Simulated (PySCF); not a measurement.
How methods differ on the excitation energy of Po

Po [Xe] 4f14 5d10 6s2 6p4 (3P) → Po [Xe] 4f14 5d10 6s2 6p3 6d1 (5D), as a difference of total energies. Computed with PySCF 2.14 in aug-cc-pwCVTZ-PP with ECP60MDF (8s7p6d4f1g, 96 functions), with scalar relativity through the core potential. Correlated levels: valence: 5s2 5p6 5d10 frozen; valence and next inner shell: nothing frozen outside the core potential. The calculations carry no spin-orbit coupling.

| method | excitation energy (eV) |
| --- | --- |
| UHF | 5.976 |
| LDA | 6.644 |
| PBE | 6.359 |
| PBE0 | 6.444 |
| r2SCAN | 6.497 |
| TPSS | 6.446 |
| PW91 | 6.398 |
| BHandHLYP | 6.773 |
| M06-L | 6.683 |
| MP2 (valence) | 6.430 |
| SCS-MP2 (valence) | 6.593 |
| MP2 (valence and next inner shell) | 6.609 |
| SCS-MP2 (valence and next inner shell) | 6.705 |

Task: How much does correlation contribute at MP2 (valence and next inner shell)?

Result: 6.609 − (5.976) = 0.633 eV, measured against UHF.

Spin-orbit coupling is strong in these open shells (close to jj coupling). The scalar numbers leave it out and a first-order estimate fails, so it can dominate the gap to the real levels.

The promoted electron is Rydberg-like, and one or two diffuse shells describe it only roughly, which tends to raise the upper state.

In the upper state the promoted electron has a positive orbital energy at LDA, r2SCAN, TPSS, M06-L, so the basis confines it.
